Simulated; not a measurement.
Born–Oppenheimer molecular dynamics of CH9NSn (12 atoms, charge 0, multiplicity 1). It starts at the highest image of a converged band. Of that band: Neighbouring images differ by up to 2.0 eV, so the band resolves the path poorly. A vibrational analysis at the climbing image gives one clearly imaginary mode, 1238i cm⁻¹: a first-order saddle point.

Theory: RKS B3LYP-D4/def2-SVP.

```json
{
 "ensemble": "NVE (velocity Verlet)",
 "time step": "0.5 fs",
 "steps asked": "200",
 "starting velocities drawn for": "100 K",
 "seed": "7015"
}
```

First frame:

```xyz
12
Properties=species:S:1:pos:R:3
Sn 0.219 0.251 -0.141
C -0.207 0.245 2.552
H -1.154 -0.248 2.270
H 0.407 -0.513 3.073
H -0.484 1.021 3.291
H 1.017 0.571 -1.664
H -1.375 0.857 -0.304
H 0.445 -1.426 0.144
N 1.512 1.667 1.007
H 2.514 1.454 1.045
H 1.403 2.669 0.816
H 0.826 1.177 1.862
```

Q: How far do the bonds stretch over the last three quarters of this one trajectory? (Pairs bonded in most of those frames.)

A: 
| bond | mean (Å) | spread (Å) | shortest | longest |
| --- | --- | --- | --- | --- |
| Sn1–C2 | 2.282 | 0.220 | 1.93 | 2.57 |
| Sn1–H6 | 1.734 | 0.042 | 1.66 | 1.82 |
| Sn1–H7 | 1.735 | 0.014 | 1.71 | 1.76 |
| Sn1–H8 | 1.734 | 0.022 | 1.70 | 1.78 |
| C2–H3 | 1.103 | 0.019 | 1.07 | 1.14 |
| C2–H4 | 1.099 | 0.013 | 1.08 | 1.12 |
| C2–H5 | 1.099 | 0.009 | 1.08 | 1.11 |
| N9–H10 | 1.024 | 0.011 | 1.00 | 1.05 |
| N9–H11 | 1.025 | 0.021 | 0.99 | 1.06 |
| N9–H12 | 1.030 | 0.031 | 0.97 | 1.08 |

Mean temperature of the second half: 1118 K. The conserved energy stayed within 0.093 meV per atom of its start (net change 0.024 meV per atom), so the integration is sound. The kinetic energy rose, since the run started high on the potential surface and went downhill. It ends in pieces (CH6Sn + H3N), so much of that is their flight and rotation, not heat. A run of 0.1 ps of so small a system gives no equilibrium averages. The orbitals stay closed-shell, which can raise the energy where a bond breaks towards radicals; this wasn't checked here.

Time of the run: 8.7 min on 2 threads of Arm Neoverse V1 (shared host), peak memory 0.21 GiB.
